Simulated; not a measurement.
Consider the hydrogenolysis of the Si–C bond: `C[Si](C)(F)F` + H₂ → `C[SiH](F)F` + CH₄.

Gas-phase electronic energies from the program, PBE0-D4/def2-TZVP geometries. CCSD(T)/CBS adds triple-zeta CCSD(T) − MP2 to the extrapolated MP2 energy (def2 sets, frozen cores). This one scheme is used for every species. DFT in def2-TZVPP. B3LYP here is the variant with VWN-RPA as its local correlation; programs differ in this. HSE06 is defined as in plane-wave codes.

```tsv
level	ΔE (kJ/mol)
revPBE-D4	-5.4
r2SCAN-D4	-9.2
HSE06-D4	-12.1
ωB97M-V	-11.1
B3LYP	-23.8
BHLYP	-25.5
MP2/def2-SVP	-20.4
MP2/def2-TZVPP	-11.5
```

Problem. What does CCSD(T)/CBS give? (Estimate.)

Solution. The program gave: -12.7 kJ/mol. The listed levels differ from it by 7.3, 3.5, 0.6, 1.6, -11.1, -12.8, -7.7, 1.2 kJ/mol.

Largest T1 diagnostic among the species: 0.011.

Leaving LDA and LC-ωPBE aside and taking each functional with its dispersion term where it has one, the values, not all of them listed here, spread over 14.1 kJ/mol, from B2PLYP to revPBE-D4. LDA lies +8.2 kJ/mol from PBE without D4. The D4 term adds +9.1 kJ/mol with B3LYP and +5.0 kJ/mol with PBE0; it sums over pairs of atoms, weighted by their polarisabilities, and B3LYP, whose exchange is more repulsive, gets the larger term.

CCSD(T)/CBS has its own doubt, a few kJ/mol and more with outer-core shells, so smaller differences from it don't rank the levels.

Wall-clock times of runs on species here (2 to 11 atoms): revPBE-D4/def2-TZVPP single point (4 runs), 0.1 to 2.6 s each; CCSD(T)/def2-SVP single point (4 runs), 0.1 to 4.8 s each; wB97M-V/def2-TZVPP single point (4 runs), 0.15 to 10 s each; PBE0-D4/def2-TZVP vibrational analysis (4 runs), 0.15 s to 2.1 min each. They ran on 2 to 4 threads of AMD EPYC 7R13 or Arm Neoverse V2 (where recorded). Some hosts were shared, and the program was a development build.
